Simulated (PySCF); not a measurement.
Ga(Me)3(NH3) (C3H12GaN), SMILES N.[CH3][Ga]([CH3])[CH3] (of its parts, which are bonded in the computed structure), neutral, multiplicity 1. Atoms are numbered in the order given.

```xyz
17

Ga     0.0000     0.0000     0.2166
C     -1.7196     0.9928     0.5035
H     -1.6952     2.0168     0.0738
H     -1.9189     1.1079     1.5900
H     -2.5942     0.4597     0.0738
C      1.7196     0.9928     0.5035
H      1.6952     2.0168     0.0738
H      2.5942     0.4597     0.0738
H      1.9189     1.1079     1.5900
C      0.0000    -1.9856     0.5035
H      0.0000    -2.2157     1.5900
H      0.8990    -2.4765     0.0738
H     -0.8990    -2.4765     0.0738
N      0.0000     0.0000    -1.9862
H      0.8291    -0.4787    -2.3624
H      0.0000     0.9574    -2.3624
H     -0.8291    -0.4787    -2.3624
```
Charge 0, spin multiplicity 1.

Geometry optimised at PBE-D3(BJ)/def2-SVP. The isomer is the one that the SMILES or the coordinates give; other isomers of the formula were not compared.

Level of theory: PBE-D3(BJ)/def2-SVP (PySCF).

Frequencies are harmonic and unscaled.

Modes within 1.5 cm⁻¹ of each other (mostly degenerate sets) share a row, with their intensities summed.

```json
[
 {"mode": "1", "ν (cm⁻¹)": "66", "IR (km/mol)": "0.0", "moving atoms (share of kinetic energy)": "H 99 %"},
 {"mode": "2", "ν (cm⁻¹)": "92", "IR (km/mol)": "0.0", "moving atoms (share of kinetic energy)": "H 100 %"},
 {"mode": "3–4", "ν (cm⁻¹)": "96", "IR (km/mol)": "0.0", "moving atoms (share of kinetic energy)": "H 95 %"},
 {"mode": "5–6", "ν (cm⁻¹)": "121", "IR (km/mol)": "8.0", "moving atoms (share of kinetic energy)": "H 35 %, C 31 %, N 29 %"},
 {"mode": "7–8", "ν (cm⁻¹)": "141", "IR (km/mol)": "2.6", "moving atoms (share of kinetic energy)": "C 47 %, H 37 %, Ga 16 %"},
 {"mode": "9", "ν (cm⁻¹)": "150", "IR (km/mol)": "7.2", "moving atoms (share of kinetic energy)": "C 38 %, H 34 %, Ga 26 %"},
 {"mode": "10", "ν (cm⁻¹)": "298", "IR (km/mol)": "7.7", "moving atoms (share of kinetic energy)": "N 67 %, Ga 17 %, H 16 %"},
 {"mode": "11–12", "ν (cm⁻¹)": "494", "IR (km/mol)": "10.0", "moving atoms (share of kinetic energy)": "H 83 %, N 12 %"},
 {"mode": "13", "ν (cm⁻¹)": "498", "IR (km/mol)": "4.0", "moving atoms (share of kinetic energy)": "C 78 %, H 21 %"},
 {"mode": "14–15", "ν (cm⁻¹)": "542", "IR (km/mol)": "90.5", "moving atoms (share of kinetic energy)": "C 56 %, H 23 %, Ga 21 %"},
 {"mode": "16", "ν (cm⁻¹)": "606", "IR (km/mol)": "0.0", "moving atoms (share of kinetic energy)": "H 86 %, C 14 %"},
 {"mode": "17–18", "ν (cm⁻¹)": "658", "IR (km/mol)": "67.5", "moving atoms (share of kinetic energy)": "H 78 %, C 16 %"},
 {"mode": "19", "ν (cm⁻¹)": "709", "IR (km/mol)": "90.9", "moving atoms (share of kinetic energy)": "H 74 %, C 22 %"},
 {"mode": "20–21", "ν (cm⁻¹)": "726", "IR (km/mol)": "142.7", "moving atoms (share of kinetic energy)": "H 75 %, C 22 %"},
 {"mode": "22", "ν (cm⁻¹)": "1119", "IR (km/mol)": "127.5", "moving atoms (share of kinetic energy)": "H 83 %, N 17 %"},
 {"mode": "23–24", "ν (cm⁻¹)": "1163", "IR (km/mol)": "25.1", "moving atoms (share of kinetic energy)": "H 80 %, C 20 %"},
 {"mode": "25", "ν (cm⁻¹)": "1170", "IR (km/mol)": "0.1", "moving atoms (share of kinetic energy)": "H 82 %, C 18 %"},
 {"mode": "26–27", "ν (cm⁻¹)": "1381", "IR (km/mol)": "2.2", "moving atoms (share of kinetic energy)": "H 95 %"},
 {"mode": "28", "ν (cm⁻¹)": "1385", "IR (km/mol)": "0.0", "moving atoms (share of kinetic energy)": "H 95 %"},
 {"mode": "29–31", "ν (cm⁻¹)": "1393", "IR (km/mol)": "2.3", "moving atoms (share of kinetic energy)": "H 96 %"},
 {"mode": "32–33", "ν (cm⁻¹)": "1575", "IR (km/mol)": "37.0", "moving atoms (share of kinetic energy)": "H 95 %"},
 {"mode": "34–35", "ν (cm⁻¹)": "2955", "IR (km/mol)": "58.9", "moving atoms (share of kinetic energy)": "H 97 %"},
 {"mode": "36", "ν (cm⁻¹)": "2957", "IR (km/mol)": "0.1", "moving atoms (share of kinetic energy)": "H 97 %"},
 {"mode": "37–42", "ν (cm⁻¹)": "3050", "IR (km/mol)": "122.0", "moving atoms (share of kinetic energy)": "H 91 %, C 9 %"},
 {"mode": "43", "ν (cm⁻¹)": "3388", "IR (km/mol)": "6.0", "moving atoms (share of kinetic energy)": "H 98 %"},
 {"mode": "44–45", "ν (cm⁻¹)": "3518", "IR (km/mol)": "47.0", "moving atoms (share of kinetic energy)": "H 92 %, N 8 %"}
]
```
